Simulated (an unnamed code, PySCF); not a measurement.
C₄H₁₃NSn (SMILES CC[N]([SnH3])CC), singlet, at a GFN2-xTB geometry (such geometries of metal compounds can be far from the true shape) (all electrons, no relativity), with bond 11-3 at 1.8 times its length. Base run: CASSCF(4,3)/STO-3G run with PySCF.

PySCF was given this input:
```python
from pyscf import gto, scf, mcscf
import numpy

mol = gto.Mole()
mol.atom = '''
    Sn   -0.145712    1.058338    0.513594
    N     0.226177   -0.719965   -0.379770
    C    -0.831108   -1.483082   -1.008521
    C    -2.114683   -1.490692   -0.204550
    C     1.486796   -0.879756   -1.077681
    C     2.207127   -2.154628   -0.652262
    H    -0.882308    2.281447   -0.392261
    H    -1.085050    0.750406    1.847184
    H     1.365306    1.560953    0.982647
    H    -0.476156   -2.513086   -1.109636
    H    -1.194837   -0.810950   -2.839228
    H    -2.830258   -2.172451   -0.656498
    H    -2.561333   -0.496181   -0.177798
    H    -1.913247   -1.812966    0.813607
    H     1.327713   -0.885813   -2.164490
    H     2.139498   -0.034474   -0.845830
    H     3.182443   -2.202782   -1.129938
    H     2.338728   -2.154255    0.426440
    H     1.641426   -3.039306   -0.931048
'''
mol.basis = 'sto-3g'
mol.charge = 0
mol.spin = 0
mol.verbose = 4
mol.build()

mf = scf.RHF(mol)
mf.kernel()
mc = mcscf.CASSCF(mf, 3, 4)
mc.fix_spin_(ss=0.0)
mc.kernel()
occ = numpy.linalg.eigvalsh(mc.fcisolver.make_rdm1(mc.ci, mc.ncas, mc.nelecas))[::-1]
ss = mc.fcisolver.spin_square(mc.ci, mc.ncas, mc.nelecas)[0]
print('natural occupations', occ.round(4), ' <S^2>', round(ss, 4))
```

Programs used: unnamed code, PySCF; a row that names a program was run with it.

The base run was repeated with changes; each row names its change, and settings that it needs were set with it.

| change | ΔE vs base (kcal/mol) | natural occupations | <S^2> of the state |
|---|---|---|---|
| base | 0.000 | 2.00 1.72 0.28 | 0.00 |
| active space = 2 electrons, 3 orbitals | 0.398 | 1.72 0.28 0.00 | 0.00 |
| correction = SC-NEVPT2 | -180.4 | 2.00 1.72 0.28 | 0.00 |
| active space = 8 electrons, 8 orbitals | (withheld) | (withheld) | 0.00 |
| start = MP2 natural orbitals | 0.000 | 2.00 1.72 0.28 | 0.00 |
| active space = 10 electrons, 9 orbitals | (withheld) | (withheld) | 0.00 |
| code = unnamed; correction = SC-NEVPT2, all electrons | -180.4 | - | - |
| orbitals = fixed (CASCI) | (withheld) | 2.00 1.76 0.25 | 0.00 |
| conv_tol = 1e-5 | 0.000 | 2.00 1.72 0.28 | 0.00 |
| solver = newton | 0.000 | 2.00 1.72 0.28 | 0.00 |
| orbitals = fixed (CASCI); correction = SC-NEVPT2 | -180.3 | 2.00 1.76 0.25 | 0.00 |

Problem. Complete the blanks.

Solution. 
- active space = 8 electrons, 8 orbitals, ΔE vs base (kcal/mol): -25.49
- active space = 8 electrons, 8 orbitals, natural occupations: 1.98 1.98 1.97 1.72 0.28 0.03 0.02 0.02
- active space = 10 electrons, 9 orbitals, ΔE vs base (kcal/mol): -23.09
- active space = 10 electrons, 9 orbitals, natural occupations: 1.99 1.99 1.98 1.97 1.72 0.28 0.03 0.02 0.01
- orbitals = fixed (CASCI), ΔE vs base (kcal/mol): 8.93

Active orbitals are taken around the Fermi level unless the row says otherwise; CASSCF can end in different local minima, and two programs can end on different orbitals. State-averaged rows give the lowest state.
